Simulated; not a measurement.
The numbers below are computed, except where a source is named.
Species: No I. Configuration: [Rn] 5f13 6d2 7p1 (not the ground configuration). Level of theory: Dirac Kohn-Sham, PBEsol, spin-unpolarised, spherical densities, point nucleus; open shells fill j = l - 1/2 first (a radial shooting solver on a logarithmic mesh with Libxc functionals).

X-ray form factor f0, the Fourier transform of the density (f0(0) = 102):

sin(theta)/lambda (1/angstrom),f0 (electrons)
0.05,100.352
0.1,96.666
0.15,92.260
0.2,87.500
0.25,82.606
0.3,77.809
0.4,69.098
0.5,61.844
0.6,55.889
0.8,46.783
1,40.142
1.25,33.877
1.5,28.862
2,21.152

The run behind this took 0.26 s (wall time) on one thread of Intel Xeon Platinum 8375C. The host was shared with other jobs.
